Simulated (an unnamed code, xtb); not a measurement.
Final energies of C2H10OSi2 (drawn as OCC([SiH3])[SiH3]), multiplicity 1 in kcal/mol relative to the start "all coordinates scaled by 0.85", each level at its own relaxed geometry (xtb for GFN2-xTB, else the unnamed code in def2-TZVP; the unnamed code runs restricted). A star marks a level that ends at another structure (bonds, symmetry or shape) than PBE0. An optimiser finds the nearest stationary point, so a lower structure may exist.

The structure taken as zero, at PBE0/def2-TZVP:

```xyz
15

O      1.5869    -0.8903     1.3909
C      0.2975    -0.3070     1.3148
C     -0.1961    -0.4309    -0.1154
Si     1.1104     0.1889    -1.3316
Si    -1.8287     0.4584    -0.3853
H      1.9531    -0.7276     2.2638
H      0.3401     0.7537     1.6028
H     -0.3933    -0.8103     2.0053
H     -0.3730    -1.4902    -0.3434
H      1.7006     1.4512    -0.8109
H      0.4538     0.4911    -2.6357
H      2.1845    -0.8028    -1.5832
H     -2.7903     0.1372     0.7071
H     -1.6224     1.9328    -0.3968
H     -2.4232     0.0459    -1.6824
```
Charge 0, spin multiplicity 1.

```json
[
 {"start": "positions of O1 and Si5 exchanged", "ends at PBE0 as": "complex of C2H8Si2 + H2O (closest contact H···H 2.7 Å), O.[SiH]CC[SiH3] (C1)", "GFN2-xTB": "60.4*", "PBE": "35.2", "PBE0": "…"},
 {"start": "all coordinates scaled by 0.85", "ends at PBE0 as": "same bonds (C1)", "GFN2-xTB": "0.0", "PBE": "0.0", "PBE0": "0.0"}
]
```

Problem. Estimate the withheld PBE0 energies.

Solution. 
- positions of O1 and Si5 exchanged, PBE0: 37.9

* positions of O1 and Si5 exchanged, GFN2-xTB: complex of C2H8OSi2 + H2 (closest contact O···H 2.6 Å), O[C@@H]([SiH3])C[SiH].[H][H] (C1).

positions of O1 and Si5 exchanged at PBE0: Distances between the pieces and their soft modes are only loosely converged.
